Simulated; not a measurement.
# Interaction energy ladder

The pair of CHCl$_{3}$ (SMILES ClC(Cl)Cl, atoms 1–5) and GaCl$_{3}$ (SMILES Cl[Ga](Cl)Cl, atoms 6–9), both closed shells, in one local arrangement (a lower one may exist), relaxed at PBE0-D4/def2-TZVP:

```
9
angstrom
Cl -1.4231 -0.5243 -1.4859
C 0.1650 0.1425 -1.8439
Cl 0.3419 1.7466 -1.1433
Cl 1.4373 -0.9317 -1.2767
H 0.2567 0.2338 -2.9209
Cl 1.7521 0.6165 2.4164
Ga -0.1907 -0.1628 2.1232
Cl -1.8612 1.1322 2.1416
Cl -0.4780 -2.2527 1.9895
```

Program: an electronic-structure code. Basis: def2-TZVPPD, with def2-QZVPPD for the basis limit. Cores are frozen in the correlated methods. Filled d shells of the heavier atoms are correlated. The def2 sets are not built for correlating such inner shells, so the correlated values are less sure here. B3LYP uses VWN-RPA correlation. Extrapolation: Hartree–Fock as exp(−7.88 √X), correlation as X^−2.97. Interaction energies count from these two fragments, frozen as in the pair, with the counterpoise correction; negative means bound.

Problem. What is the interaction energy by CCSD(T) at an estimated basis limit (MP2 extrapolated from triple and quadruple zeta, plus CCSD(T) − MP2 in triple zeta)? (To be estimated.)

Solution. Computed: -15.6 kJ/mol. Hartree–Fock alone gives 8.1 kJ/mol at the basis limit, so without correlation the pair would not bind at this distance. It counts from the two fragments frozen as in the pair.

The same quantity by other methods in triple zeta, and each one's difference from that estimate:
```json
{"method": "PBE-D4", "E_int (kJ/mol)": "-18.6", "difference": "-3.0"}
{"method": "revPBE-D4", "E_int (kJ/mol)": "-20.0", "difference": "-4.4"}
{"method": "BLYP-D4", "E_int (kJ/mol)": "-20.8", "difference": "-5.2"}
{"method": "r2SCAN-D4", "E_int (kJ/mol)": "-15.9", "difference": "-0.3"}
{"method": "B97M-V", "E_int (kJ/mol)": "-16.8", "difference": "-1.2"}
{"method": "PBE0-D4", "E_int (kJ/mol)": "-18.4", "difference": "-2.8"}
{"method": "B3LYP-D4", "E_int (kJ/mol)": "-20.7", "difference": "-5.1"}
{"method": "HSE06-D4", "E_int (kJ/mol)": "-18.1", "difference": "-2.5"}
{"method": "wB97X-V", "E_int (kJ/mol)": "-16.7", "difference": "-1.1"}
{"method": "wB97M-V", "E_int (kJ/mol)": "-17.5", "difference": "-1.9"}
{"method": "B2PLYP", "E_int (kJ/mol)": "-2.3", "difference": "13.3"}
{"method": "HF", "E_int (kJ/mol)": "8.2", "difference": "23.8"}
{"method": "MP2", "E_int (kJ/mol)": "-15.0", "difference": "0.5"}
{"method": "CCSD", "E_int (kJ/mol)": "-7.9", "difference": "7.7"}
{"method": "CCSD(T)", "E_int (kJ/mol)": "-11.2", "difference": "4.4"}
```
Differences are method less estimate.

The T1 diagnostic stays at or below 0.011.

For scale, one of the runs: CCSD(T)/def2-TZVPPD, 414 basis functions (an equivalent command: `dft run in.yaml --threads 4 --backend cuda`). The run took 44 s on 4 CPU threads and a share of one NVIDIA H100 (shared host), with 1.9 GiB of host memory at its peak.
